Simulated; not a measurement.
Results of a calculation; reference values are marked as such.
Species: I4+. Configuration: [Kr] 4d10 5s2 5p1 (the NIST ground configuration). Code: a radial shooting solver on a logarithmic mesh with Libxc functionals. Model: scalar-relativistic Kohn-Sham, PBEsol, spin-unpolarised, spherical densities, finite nucleus; Fermi nuclear charge, rms radius 4.75 fm.

Radial electron density D(r) = 4 pi r^2 rho(r):

r (bohr)  D(r) (e/bohr)
0.001708          4.856
0.002314          7.975
0.003112          12.65
0.004183          19.48
0.005624          28.86
0.007562          40.58
0.01025           53.60
0.01378           64.18
0.01853           68.85
0.02491           66.04
0.03349           60.52
0.04538           62.96
0.06102           77.48
0.08203           89.03
0.1103            79.66
0.1495            63.79
0.201             69.60
0.2702            72.28
0.3633            44.51
0.4884            24.45
0.6619            27.96
0.8899            22.59
1.196             10.32
1.609             4.226
2.163             1.783
2.931            0.4035
3.941           0.03550
5.298         0.0008542

D(r) has 4 maxima, at r = 0.0191, 0.0840, 0.244, 0.700 bohr, and minima at 0.0372, 0.159, 0.512 bohr, inside which lie 1.99, 11.17, 29.01 electrons.

Run time: the calculation behind this took 0.15 s (wall time) on one thread (processor not recorded).
